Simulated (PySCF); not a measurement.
Mt⁸⁰⁺: ionisation energy

Mt⁸⁰⁺ [Ar] 3d10 4s1 [4s1/2^1, M_J = 1/2] → Mt⁸¹⁺ [Ar] 3d10, as a difference of total energies. All numbers are calculated (PySCF 2.14, the two-component X2C-1e Hamiltonian, in an even-tempered Gaussian basis (15 s from 19 bohr⁻², ratio 2.8; 14 p from 24 bohr⁻², ratio 2.8; 8 d from 43 bohr⁻², ratio 2.8; 4 f from 92 bohr⁻², ratio 3)). Correlated levels: [Ne] frozen; the 60 highest virtual spinors dropped. "Screened" scales the spin-orbit matrix elements by Boettger's factors to mimic the two-electron term; Breit and QED terms are absent.

| method | ionisation energy (eV) |
| --- | --- |
| GHF (spin-free) | 7508.3 |
| GMP2 (spin-free) | 7509.8 |
| GHF (screened spin-orbit) | 7503.6 |
| GMP2 (screened spin-orbit) | 7505.1 |

Breit and QED terms and the two-electron picture change are absent.

For comparison: 7550 ± 150 eV (theoretical estimate listed by NIST; NIST Atomic Spectra Database, ionization energies).
